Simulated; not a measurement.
A set of 12 reactions (redistribution), with CCSD(T)/CBS values in kJ/mol:

```json
{"reaction": "`O[Si]1(Cl)CO1` + `[OH][Al]([SH])[SH]` → `O[Si]1(O)CO1` + `[SH][Al]([SH])[Cl]`", "ΔE": "-41.6"}
{"reaction": "`C[SiH]1[AlH][Se]1` + `NC(F)[SiH3]` → `C[Si]1(N)[AlH][Se]1` + `FC[SiH3]`", "ΔE": "-90.9"}
{"reaction": "`C[O][Ti]([Cl])([O]C)[O]C` + `CO[SiH2]C#N` → `C[O][Ti]([O]C)([O]C)[O]C` + `N#C[SiH2]Cl`", "ΔE": "51.5"}
{"reaction": "`O[SiH](O)S[SiH](O)F` + `F[SiH3]` → `O[SiH](F)F` + `O[SiH](O)S[SiH3]`", "ΔE": "-17.0"}
{"reaction": "`F[SiH](Cl)[O][GeH3]` + `FC[SiH2]F` → `FC[SiH](F)Cl` + `F[SiH2][O][GeH3]`", "ΔE": "6.2"}
{"reaction": "`O[Si]1(Cl)CO1` + `[AlH2][NH][AlH2]` → `[AlH2][NH][Si]1(Cl)CO1` + `[OH][AlH2]`", "ΔE": "-17.8"}
{"reaction": "`[CH3][GeH]([CH3])[C]#N` + SiH₄ → `[CH3][GeH2][CH3]` + `N#C[SiH3]`", "ΔE": "2.1"}
{"reaction": "`B[SiH2][GeH3]` + `CB(F)CCl` → `ClC[SiH2][GeH3]` + `BB(C)F`", "ΔE": "26.4"}
{"reaction": "`CO[SiH](Cl)O[SiH3]` + `FC1=N[SiH2]1` → `CO[SiH2]O[SiH3]` + `FC1=N[SiH]1Cl`", "ΔE": "18.4"}
{"reaction": "`[SiH3][CH2][SnH2][Cl]` + `BC[SiH](C)F` → `[CH3][SnH2][CH2][SiH3]` + `BC[SiH](F)Cl`", "ΔE": "12.4"}
{"reaction": "`[CH3][GeH2][Se]C` + `[OH][Sn][Cl]` → `C[Se][GeH3]` + `C[O][Sn][Cl]`", "ΔE": "82.0"}
{"reaction": "`[SH][In]([Br])[Br]` + `FC1NBO1` → `[F][In]([Br])[Br]` + `SC1NBO1`", "ΔE": "47.8"}
```

Isolated molecules relaxed with PBE0-D4/def2-TZVP; ΔE leaves out vibrations. CCSD(T)/CBS is the MP2 limit (def2-TZVPP, def2-QZVPP) plus CCSD(T) − MP2 in def2-TZVPP, frozen cores. This one scheme is used for every species. Functionals use def2-TZVPP. B3LYP here is the variant with VWN-RPA as its local correlation; programs differ in this. Elements past krypton have def2 core potentials. For Br, Ge, In, Se, Sn, Ti outer-core shells are correlated without core-valence functions, which leaves a few kJ/mol of doubt a bond. Scalar relativity is left out up to krypton. One conformer a species, not always the lowest.

Give the mean, mean absolute and largest difference (level minus CCSD(T)/CBS, kJ/mol) for: PBE-D4, PBE0-D4, B3LYP-D4, ωB97X-V, B2PLYP, PBE, r2SCAN, B3LYP, HF/def2-TZVPP, MP2/def2-TZVPP, SCS-MP2/def2-TZVPP, CCSD(T)/def2-TZVPP, HF/def2-QZVPP, MP2/CBS(def2). (Estimate.)

The calculation gave: 
```tsv
level	mean	mean absolute	largest
PBE-D4	1.1	4.7	12.4
PBE0-D4	1.6	3.6	10.5
B3LYP-D4	0.4	2.9	-12.5
ωB97X-V	0.8	3.2	-8.9
B2PLYP	0.6	2.3	-6.9
PBE	1.0	5.3	14.1
r2SCAN	1.7	3.3	6.6
B3LYP	0.3	4.0	-12.8
HF/def2-TZVPP	0.8	7.4	22.0
MP2/def2-TZVPP	1.1	2.8	-6.5
SCS-MP2/def2-TZVPP	0.3	1.9	4.4
CCSD(T)/def2-TZVPP	1.2	2.4	7.3
HF/def2-QZVPP	0.4	7.2	18.1
MP2/CBS(def2)	-0.2	2.6	7.5
```

The largest T1 diagnostic in the set is 0.022, for `C[O][Ti]([Cl])([O]C)[O]C` (customary mark 0.02).

CCSD(T)/CBS is a level of theory with its own doubt, and the functionals carry their triple-zeta basis error, so these figures describe this set and don't rank the functionals.

Wall-clock times of runs on species here (4 to 21 atoms): PBE-D4/def2-TZVPP single point (47 runs), 0.6 to 14 s each on 2 to 4 threads, plus one NVIDIA H100 GPU for 5 of the runs; B3LYP-D4/def2-TZVPP single point (47 runs), 0.65 to 33 s each on 2 to 4 threads, plus one NVIDIA H100 GPU for 5 of the runs; wB97X-V/def2-TZVPP single point (47 runs), 1.9 to 37 s each on 2 to 4 threads, plus one NVIDIA H100 GPU for 5 of the runs; PBE0-D4/def2-TZVP relaxation (47 runs), 2 s to 3.3 min each on 2 to 4 threads, plus one NVIDIA H100 GPU for 5 of the runs; CCSD(T)/def2-QZVPP single point (6 runs), 12 to 78 s each on 2 to 4 threads, plus one NVIDIA H100 GPU for one of the runs; PBE0-D4/def2-TZVP vibrational analysis (36 runs), 7.5 s to 9.2 min each on 2 to 4 threads. They ran on various AMD EPYC, Arm Neoverse and Intel Xeon processors (where recorded). Some hosts and some GPUs were shared with other jobs. The program was a development build.
